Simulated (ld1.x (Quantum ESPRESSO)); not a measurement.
**What the settings do to the TM potential of Am**

Base potential:

* Element: Am (Z = 95)
* Generator: ld1.x (Quantum ESPRESSO) 7.5
* Type: norm-conserving Troullier–Martins (Kleinman–Bylander form)
* Functional: LDA (PZ)
* Relativity: scalar-relativistic
* Frozen core: [Rn]
* Valence charge: 9
* Reference configuration: 5f6 6d0 7s0 7p0 (charge +3)
* Partial waves: 7s (bound, empty): rc 2.70 bohr; 7p (bound, empty): rc 3.40 bohr; 6d (bound, empty): rc 2.90 bohr; 5f (bound): rc 1.65 bohr
* Local potential: all-electron potential smoothed inside 1.35 bohr (lloc = -2)
* Core correction: none

All-electron outer shells of the reference configuration (LDA (PZ), scalar-relativistic, ld1.x):

```json
{"shell": "6s", "level (eV)": "-78.09", "outermost node (bohr)": "0.73", "outermost maximum (bohr)": "1.26"}
{"shell": "6p", "level (eV)": "-48.97", "outermost node (bohr)": "0.83", "outermost maximum (bohr)": "1.50"}
{"shell": "5f", "level (eV)": "-29.80", "outermost node (bohr)": "0.41", "outermost maximum (bohr)": "0.95"}
{"shell": "6d", "level (eV)": "-23.18", "outermost node (bohr)": "1.00", "outermost maximum (bohr)": "2.08"}
{"shell": "7s", "level (eV)": "-23.05", "outermost node (bohr)": "1.61", "outermost maximum (bohr)": "2.88"}
{"shell": "7p", "level (eV)": "-16.34", "outermost node (bohr)": "1.98", "outermost maximum (bohr)": "3.56"}
```

Cutoffs, loose and tight: the cutoffs (Ry, on a coarse ladder) from which the occupation-weighted sum of valence levels, in a spherical-Bessel basis at the reference potential, stays within 10 and 1 mRy of its value at 400 Ry. They do not see the model core or the augmentation charge, which bear on the density cutoff. Test errors are all-electron minus pseudo excitation energies from the reference, over the configurations 5f7 6d0 7s2 7p0; 5f7 6d0 7s1 7p0; 5f7 6d0 7s0 7p0; 5f6 6d1 7s1 7p0; 5f5 6d0 7s0 7p0; 5f7 6d0.5 7s1.5 7p0; 5f7 6d0 7s0 7p2 (two spin-polarised tests are not counted in the largest error). A dash means not determined; rows that change the core or the reference have their own tests.

A true bound ghost makes a file unfit for plane-wave use even where its test errors are small: the radial tests pick states by their node count and pass the ghost by.

```csv
change,outcome,"cutoff, loose","cutoff, tight",bound ghosts,largest test error (meV)
base,generated,110 Ry,120 Ry,"s, p",+839
core correction a·sin(br)/r model core inside 0.70 bohr,generated,110 Ry,120 Ry,"s, p",-850
core correction a·sin(br)/r model core inside 0.78 bohr,generated,110 Ry,120 Ry,"s, p",-850
core correction a·sin(br)/r model core inside 0.98 bohr,generated,110 Ry,120 Ry,"s, p",-847
core correction a·sin(br)/r model core inside 1.10 bohr,generated,110 Ry,120 Ry,"s, p",-844
core correction a·sin(br)/r model core inside 1.32 bohr,generated,110 Ry,120 Ry,"s, p",-833
core correction a·sin(br)/r model core inside 1.46 bohr,generated,110 Ry,120 Ry,"s, p",-827
core correction a·sin(br)/r model core inside 1.64 bohr,generated,110 Ry,120 Ry,"s, p",-818
core correction a·sin(br)/r model core inside 1.86 bohr,generated,110 Ry,120 Ry,"s, p",-804
core correction a·sin(br)/r model core inside 1.96 bohr,generated,110 Ry,120 Ry,"s, p",-793
```

Run times: 10 timed runs behind this needed 3.3 s of wall time each, on one thread (processor not recorded).
